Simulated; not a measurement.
Reactions of `CC(C)[S][Al]([CH3])[CH3]`.

Program: an electronic-structure code. Geometries: PBE0-D4/def2-TZVP. ΔE: electronic, gas phase. CCSD(T)/CBS adds triple-zeta CCSD(T) − MP2 to the extrapolated MP2 energy (def2 sets, frozen cores). This one scheme is used for every species. For Se outer-core shells are correlated without core-valence functions, which leaves a few kJ/mol of doubt a bond. Scalar relativity is left out up to krypton. One conformer a species, not always the lowest. Close contacts that the SMILES don't draw, and that count in the energies: Cl···Al 2.55 Å in `[CH3][Al]([CH3])[O]BCl`; Cl···Al 2.50 Å in `[CH3][Al]([CH3])[CH2]Cl`; S···Al 2.52 Å in `[CH3][Al]([CH3])[CH2]S`.

```json
{"reaction": "`CC(C)[S][Al]([CH3])[CH3]` + `BC` → `[BH2][Al]([CH3])[CH3]` + `CSC(C)C`", "CCSD(T)/CBS(def2) (eV)": "2.16"}
{"reaction": "`CC(C)[S][Al]([CH3])[CH3]` + `OBCl` → `[CH3][Al]([CH3])[O]BCl` + `CC(C)S`", "CCSD(T)/CBS(def2) (eV)": "?"}
{"reaction": "`CC(C)[S][Al]([CH3])[CH3]` + `CCCl` → `[CH3][Al]([CH3])[CH2]Cl` + `CSC(C)C`", "CCSD(T)/CBS(def2) (eV)": "1.30"}
{"reaction": "`CC(C)[S][Al]([CH3])[CH3]` + `[SiH3]CS` → `[CH3][Al]([CH3])[CH2]S` + `CC(C)S[SiH3]`", "CCSD(T)/CBS(def2) (eV)": "?"}
{"reaction": "`CC(C)[S][Al]([CH3])[CH3]` + propene → `C=[CH][Al]([CH3])[CH3]` + `CSC(C)C`", "CCSD(T)/CBS(def2) (eV)": "1.35"}
{"reaction": "`CC(C)[S][Al]([CH3])[CH3]` + `C#N` → `[CH3][Al]([CH3])[C]#N` + `CC(C)S`", "CCSD(T)/CBS(def2) (eV)": "0.37"}
{"reaction": "`CC(C)[S][Al]([CH3])[CH3]` + `COB(O)O` → `[CH3][Al]([CH3])[O]B(O)O` + `CSC(C)C`", "CCSD(T)/CBS(def2) (eV)": "-0.84"}
{"reaction": "`CC(C)[S][Al]([CH3])[CH3]` + `OB(O)O` → `[CH3][Al]([CH3])[O]B(O)O` + `CC(C)S`", "CCSD(T)/CBS(def2) (eV)": "?"}
{"reaction": "`CC(C)[S][Al]([CH3])[CH3]` + H₂Se → `[CH3][Al]([CH3])[SeH]` + `CC(C)S`", "CCSD(T)/CBS(def2) (eV)": "-0.16"}
{"reaction": "`CC(C)[S][Al]([CH3])[CH3]` + `CCN` → `[CH3][Al]([CH3])[NH2]` + `CCSC(C)C`", "CCSD(T)/CBS(def2) (eV)": "-0.10"}
```

Fill in the missing values. (Best estimate.)

Computed: `CC(C)[S][Al]([CH3])[CH3]` + `OBCl` → `[CH3][Al]([CH3])[O]BCl` + `CC(C)S`: -0.48 eV; `CC(C)[S][Al]([CH3])[CH3]` + `[SiH3]CS` → `[CH3][Al]([CH3])[CH2]S` + `CC(C)S[SiH3]`: +0.44 eV; `CC(C)[S][Al]([CH3])[CH3]` + `OB(O)O` → `[CH3][Al]([CH3])[O]B(O)O` + `CC(C)S`: -0.33 eV.

Largest T1 diagnostic: 0.014, for `C#N`.

Wall times of runs on species here (3 to 20 atoms): PBE0-D4/def2-TZVP relaxation (24 runs), 1.3 s to 2.5 min each on 2 to 4 threads, plus one NVIDIA H100 GPU for 5 of the runs; PBE0-D4/def2-TZVP vibrational analysis (17 runs), 3.6 s to 4.4 min each on 2 to 4 threads. They ran on various AMD EPYC and Arm Neoverse processors (where recorded). Some hosts and some GPUs were shared with other jobs. The program was a development build.
